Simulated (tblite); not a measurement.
C$_{5}$H$_{11}$O$_{3}$, charge -1, singlet, at a GFN2-xTB geometry (a state made from the parent by changing its charge); GFN1-xTB run with tblite 0.6.0.

The tblite input:
```
$ tblite run mol.xyz --method gfn1 --charge -1 --spin 0 --grad --json tblite.json --no-restart

# file mol.xyz
19

C     -3.93813186     0.42639056    -0.18092036
O     -2.66673274     0.37620914     0.39975709
C     -1.67106276    -0.04251117    -0.51103363
C     -0.30625530    -0.04512537     0.17319723
O      0.62913748    -0.50248614    -0.75970812
C      1.92040989    -0.78570668    -0.19492530
C      2.73596814     0.41856462     0.40718386
O      3.94841891     0.08901534     0.74170506
H     -4.25123502    -0.56067449    -0.54990048
H     -3.96872453     1.13338012    -1.02186076
H     -4.62798104     0.75731419     0.59446895
H     -1.89534388    -1.05535982    -0.88046116
H     -1.63840267     0.63301139    -1.37882993
H     -0.33803835    -0.70667956     1.05412469
H     -0.07216048     0.96936563     0.52334192
H      2.49653426    -1.20090522    -1.02455141
H      1.81384710    -1.56113191     0.57912330
H      2.65500603     1.24483778    -0.38776092
H      2.09434067     0.81526367     1.27726250
```

What the program printed (banner, timings and long lists left out):

```
xTB calculator
 | screened Coulomb repulsion
 | Coulomb electrostatics
 |  * isotropic Klopman-Ohno-Mataga-Nishimoto electrostatics
 |  * onsite third-order electrostatics
 | DFT-D3(BJ) dispersion correction

halogen bonding energy    0.0000000000000E+00 Eh
repulsion energy          2.3421390869316E-01 Eh
dispersion energy        -6.1726202895961E-03 Eh
number of electrons       5.0000000000000E+01 e
integral cutoff           1.9731147476801E+01 bohr

------------------------------------------------------------
  cycle        total energy    energy error   density error
------------------------------------------------------------
      1     -30.44682347973  -3.0674865E+01   5.8623384E-01
      2     -30.76356808500  -3.1674461E-01   3.2811929E-01
      3     -30.78260833321  -1.9040248E-02   1.0396986E-01
      4     -30.78785388257  -5.2455494E-03   1.7249925E-02
      5     -30.78850740728  -6.5352471E-04   3.7863774E-03
      6     -30.78855764473  -5.0237452E-05   9.1938848E-04
      7     -30.78855990213  -2.2573953E-06   2.2470387E-04
      8     -30.78856002121  -1.1908114E-07   3.4424669E-05
      9     -30.78856002504  -3.8319143E-09   1.2969321E-05
------------------------------------------------------------

electronic energy        -3.1016601313442E+01 Eh
total energy             -3.0788560025039E+01 Eh

Post processing:
 | Mayer-Wiberg bond orders

[Info] Tight-binding results written to 'tblite.txt'
[Info] JSON dump of results written to 'tblite.json'
```
